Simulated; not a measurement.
`FC1=CCC(F)C1` + H₂ → `FC1=CCCC1` + H–F  (hydrogenolysis of a C–F bond)

Calculated with an electronic-structure code (gas phase, PBE0-D4/def2-TZVP geometries, no zero-point term in ΔE). CBS: MP2 limit from def2 TZ/QZ plus the TZ coupled-cluster correction, frozen cores. This one scheme is used for every species. Functionals use def2-TZVPP. HSE06 is defined as in plane-wave codes.

CCSD(T)/CBS gives -90.4 kJ/mol.

Another level gave -84.6 kJ/mol. Which?
A. PBE-QIDH/def2-TZVPP
B. HSE06-D4/def2-TZVPP
C. LDA (SPW92)/def2-TZVPP
D. ωB97M-V/def2-TZVPP

B. HSE06-D4 -84.6, LDA (SPW92) -73.1, PBE-QIDH -91.0, ωB97M-V -78.4 kJ/mol.

What do rigid-rotor, harmonic-oscillator terms from PBE0-D4/def2-TZVP frequencies (298.15 K, 1 bar) make of the CCSD(T)/CBS value? (Estimate.)

The program gave: ΔZPE = +18.9 kJ/mol, ΔH = -73.1 kJ/mol, ΔS = 26 J/(mol·K), ΔG = -80.8 kJ/mol.

Largest T1 diagnostic among the species: 0.011.

From r2SCAN to r2SCAN0 (25 % exact exchange), in def2-TZVPP and without D4, ΔE moves by −7.9 kJ/mol. Leaving LDA and LC-ωPBE aside and taking each functional with its dispersion term where it has one, the values, not all of them listed here, spread over 19.4 kJ/mol, from PBE-QIDH to BLYP-D4. LDA lies +5.3 kJ/mol from PBE without D4.

CCSD(T)/CBS has its own doubt, a few kJ/mol and more with outer-core shells, so smaller differences from it don't rank the levels.

Wall times of runs on species here (2 to 13 atoms): BLYP-D4/def2-TZVPP single point (4 runs), 0.1 to 2.8 s each; CCSD(T)/def2-TZVPP single point (4 runs), 0.1 s to 19 min each. They ran on 2 to 4 threads of Arm Neoverse V1 or Arm Neoverse V2 (where recorded). Some hosts were shared, and the program was a development build.
